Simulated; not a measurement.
All-electron atom: Po V in [Xe] 4f14 5d10 6s1 6p1 (not the ground configuration). Method: scalar-relativistic Kohn-Sham, SCAN, spin-unpolarised, spherical densities, finite nucleus; meta-GGA in the generalised Kohn-Sham scheme; Fermi nuclear charge, rms radius 5.5628 fm; computed with a radial shooting solver on a logarithmic mesh with Libxc functionals.

Radial electron density D(r) = 4 pi r^2 rho(r):

r (bohr),D(r) (e/bohr)
0.002278,41.19
0.002652,49.14
0.003062,57.53
0.003565,67.14
0.00415,77.29
0.004793,87.01
0.00558,96.88
0.006444,105.2
0.007502,112.3
0.008733,116.8
0.01009,118.3
0.01174,116.9
0.01356,113.4
0.01579,108.7
0.01838,105.1
0.02122,105.0
0.02471,110.2
0.02853,120.6
0.03322,135.6
0.03836,149.8
0.04466,159.4
0.05199,159.1
0.06005,149.7
0.0699,135.6
0.08073,126.6
0.09398,128.3
0.1094,140.0
0.1264,150.3
0.1471,147.6
0.1699,128.8
0.1978,102.6
0.2284,87.81
0.2659,89.86
0.3096,100.5
0.3575,102.4
0.4162,87.86
0.4806,65.01
0.5595,44.18
0.6514,33.06
0.7523,29.12
0.8758,26.41
1.011,22.05
1.177,15.96
1.371,10.28
1.583,6.363
1.843,3.687
2.128,2.132
2.478,1.124
2.862,0.5464
3.331,0.2125
3.878,0.06463
4.479,0.01588
5.214,0.002559
6.022,0.0003112

D(r) has 4 maxima, at r = 0.0102, 0.0480, 0.134, 0.341 bohr, and minima at 0.0199, 0.0854, 0.242 bohr, inside which lie 1.87, 10.96, 30.10 electrons.

Cost: the run behind this took 0.15 s of wall time on one thread (processor not recorded).
